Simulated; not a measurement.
`C[CH](C)[Zn][F]` + `C[N](C)[Cd][SH]` → `C[S][Cd][N](C)C` + `C[CH2][Zn][F]`  (substitution at a C–C bond)

Computed with an electronic-structure code on PBE0-D4/def2-TZVP structures; ΔE is electronic, products minus reactants. CBS: MP2 limit from def2 TZ/QZ plus the TZ coupled-cluster correction, frozen cores. Functionals use def2-TZVPP. Elements past krypton have def2 core potentials. For Cd outer-core shells are correlated without core-valence functions, which leaves a few kJ/mol of doubt a bond. Scalar relativity is left out up to krypton. Each species was taken in one conformer, which may not be the lowest.

```
          level  ΔE (kJ/mol)
        ωB97X-V         18.4
           PBE0         16.3
CCSD/def2-TZVPP         21.8
 MP2/def2-QZVPP         18.9
```

**Question.** What does CCSD(T)/CBS give? (Estimate.)

**Answer.** The program gave: +19.2 kJ/mol. The listed levels differ from it by -0.8, -2.9, 2.6, -0.3 kJ/mol.

Largest T1 diagnostic among the species: 0.015.

CCSD(T)/CBS has its own doubt, a few kJ/mol and more with outer-core shells, so smaller differences from it don't rank the levels.

Wall-clock times of runs on species here: PBE0-D4/def2-TZVP vibrational analysis (3 runs), 99 s to 2.6 min each. They ran on 2 to 8 threads of Arm Neoverse V1 (where recorded), plus one NVIDIA H100 GPU for one of the runs. Some shared hosts and GPUs; development build.
